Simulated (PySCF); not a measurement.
From one molecule to another.

First species: acetic acid, C2H4O2.
Numbering: `[CH3:1][C:2](=[O:3])[OH:4]` (hydrogens: H5, H6, H7 on C1; H8 on O4)

Structure used (GFN2-xTB), in Å, numbered top down from 1:
```xyz
8
C2H4O2 angstrom
C     -0.958   -0.058   -0.118
C      0.487    0.328    0.021
O      0.929    1.441   -0.049
O      1.265   -0.742    0.242
H     -1.283   -0.557    0.791
H     -1.560    0.827   -0.297
H     -1.063   -0.756   -0.945
H      2.193   -0.474    0.329
```

Second species: C4H7O2P.
SMILES: `O=[P@](CC#C)(O)C`

Levels: wB97X-D/def2-SVPD for dipole moment, HOMO energy, LUMO energy, HOMO–LUMO gap, static isotropic polarisability and electronic spatial extent ⟨r²⟩ about the centre of nuclear charge; TDDFT wB97X-D/def2-SVPD for lowest singlet excitation; TDA wB97X-D/def2-SVPD for lowest triplet excitation (Tamm–Dancoff); GFN2-xTB for rotational constant A and rotational constant C. Geometries: GFN2-xTB. All species are isolated and taken at one optimised geometry, non-relativistic unless stated; the electronic structure was computed with PySCF and density fitting.

Dipoles, sizes and rotational constants follow the conformer. The torsions of the flexible species, by atom-mapped SMILES:
- `[CH3:1][C:2](=[O:3])[OH:4]`: H–O4–C2–C1 180°
- `[CH:1]#[C:2][CH2:3][P@@:4]([CH3:5])(=[O:6])[OH:7]`: C2–C3–P4–C5 53°, H–O7–P4–C3 -120°

| property | column X | column Y |
| --- | --- | --- |
| dipole moment | 1.90 D | 2.49 D |
| HOMO energy | -10.16 eV | -9.56 eV |
| LUMO energy | 1.97 eV | 1.93 eV |
| HOMO–LUMO gap | 12.13 eV | 11.49 eV |
| lowest singlet excitation | 5.95 eV | 6.63 eV |
| lowest triplet excitation (Tamm–Dancoff) | 5.47 eV | 5.53 eV |
| static isotropic polarisability | 33.2 au | 74.1 au |
| electronic spatial extent ⟨r²⟩ about the centre of nuclear charge | 252 bohr² | 905 bohr² |
| rotational constant A | 11.485 GHz | 3.777 GHz |
| rotational constant C | 5.380 GHz | 1.494 GHz |

(1) Which column belongs to which species?

(2) How does each property change from the first species to the second?

Results:

(1) Column X is the first species and column Y the second. The first has 8 atoms and 32 electrons, the second 14 and 62.

(2) dipole moment +0.59 D; HOMO energy +0.60 eV; LUMO energy -0.04 eV; HOMO–LUMO gap -0.64 eV; lowest singlet excitation +0.68 eV; lowest triplet excitation (Tamm–Dancoff) +0.06 eV; static isotropic polarisability +40.9 au; electronic spatial extent ⟨r²⟩ about the centre of nuclear charge +653 bohr²; rotational constant A -7.708 GHz; rotational constant C -3.886 GHz.

On the first: The principal polarisabilities are 26.1, 35.8 and 37.7 au; their mean is the isotropic value. The vertical singlet–triplet gap S1 − T1 is 0.48 eV (TDDFT singlet less Tamm–Dancoff triplet; S1: HOMO→LUMO, weight 0.97; T1: HOMO→LUMO, weight 0.96).

On the second: No computed singlet falls in the visible range (750 to 380 nm, 1.65 to 3.26 eV); S1 lies 3.37 eV above its blue end. The vertical singlet–triplet gap S1 − T1 is 1.10 eV (TDDFT singlet less Tamm–Dancoff triplet; S1: HOMO−1→LUMO+1, weight 0.41, beside HOMO→LUMO+2, weight 0.24; T1: HOMO→LUMO+1, weight 0.38, beside HOMO−1→LUMO+2, weight 0.24).

Run times: of two timed runs behind this (TDDFT wB97X-D/def2-SVPD; inputs of 8 to 14 atoms), the shorter needed 7 s of wall time and the longer 35 s, on one thread of Arm Neoverse V2 (where recorded). Some hosts were shared with other jobs.
